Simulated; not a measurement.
`B[SiH](C)[SiH3]` + H₂O → `B[SiH](O)[SiH3]` + CH₄  (formal hydrolysis of the Si–C bond)

Gas-phase electronic energies from the program, PBE0-D4/def2-TZVP geometries. CCSD(T)/CBS is the MP2 limit (def2-TZVPP, def2-QZVPP) plus CCSD(T) − MP2 in def2-TZVPP, frozen cores. This one scheme is used for every species. Functionals use def2-TZVPP. B3LYP here is the variant with VWN-RPA as its local correlation; programs differ in this. Each species was taken in one conformer, which may not be the lowest.

`B[SiH](C)[SiH3]`:

Cartesian coordinates in Å:
```
B -1.699 0.644 -0.942
Si 0.073 -0.201 -0.646
C 0.083 -1.901 0.162
Si 1.042 1.371 0.824
H -1.828 1.536 -1.728
H -2.645 0.366 -0.262
H 0.939 -0.197 -1.862
H 1.098 -2.209 0.420
H -0.339 -2.650 -0.511
H -0.516 -1.892 1.076
H 1.147 2.713 0.191
H 0.235 1.501 2.069
H 2.409 0.920 1.208
```

H₂O:

Z-matrix (Å, degrees):
```
O
H 1 0.960
H 1 0.960 2 105.1
```

`B[SiH](O)[SiH3]`:

Z-matrix (Å, degrees):
```
Si
O 1 1.659
Si 1 2.364 2 111.5
B 1 1.984 2 112.4 3 -117.5
H 1 1.496 2 110.7 3 117.1
H 2 0.958 1 117.2 3 -60.1
H 3 1.491 1 109.6 2 49.7
H 3 1.488 1 111.9 2 -69.9
H 3 1.488 1 110.2 2 169.1
H 4 1.195 1 123.5 2 12.8
H 4 1.197 1 118.2 2 -172.2
```

CH₄:

```xyz
5

C     0.000    0.000    0.000
H    -0.287   -0.765   -0.721
H     0.480   -0.471    0.857
H    -0.888    0.539    0.331
H     0.695    0.697   -0.467
```

Is it downhill or uphill in electronic energy at CCSD(T)/CBS, and by how much? (Best estimate.)

Computed: Downhill: ΔE = -0.85 eV.

What do these levels give: r2SCAN0-D4, ωB97X-V, PBE, B3LYP, LC-ωPBE, SCS-MP2/def2-TZVPP? (Best estimate.)

Computed: r2SCAN0-D4 -0.89, ωB97X-V -0.90, PBE -0.83, B3LYP -0.98, LC-ωPBE -0.87, SCS-MP2/def2-TZVPP -0.92 eV.

Largest T1 diagnostic among the species: 0.014.

In def2-TZVPP, CCSD(T) changes the Hartree–Fock value by +0.22 eV (the triples alone add +0.03 eV) and MP2 changes it by +0.22 eV. Leaving LDA and LC-ωPBE aside and taking each functional with its dispersion term where it has one, the values, not all of them listed here, spread over 0.19 eV, from BHLYP-D4 to revPBE-D4.

Wall times of runs on species here (3 to 13 atoms): revPBE-D4/def2-TZVPP single point (4 runs), 0.2 to 2.6 s each; BHLYP-D4/def2-TZVPP single point (4 runs), 0.25 to 4 s each; r2SCAN0-D4/def2-TZVPP single point (4 runs), 0.4 to 6 s each; wB97X-V/def2-TZVPP single point (4 runs), 0.5 to 11 s each; MP2/def2-QZVPP single point (2 runs), 25 to 29 s each; PBE0-D4/def2-TZVP vibrational analysis (4 runs), 0.8 s to 2.7 min each. They ran on 2 to 4 threads of Arm Neoverse V1 or Arm Neoverse V2 (where recorded). Some hosts were shared with other jobs. The program was a development build.
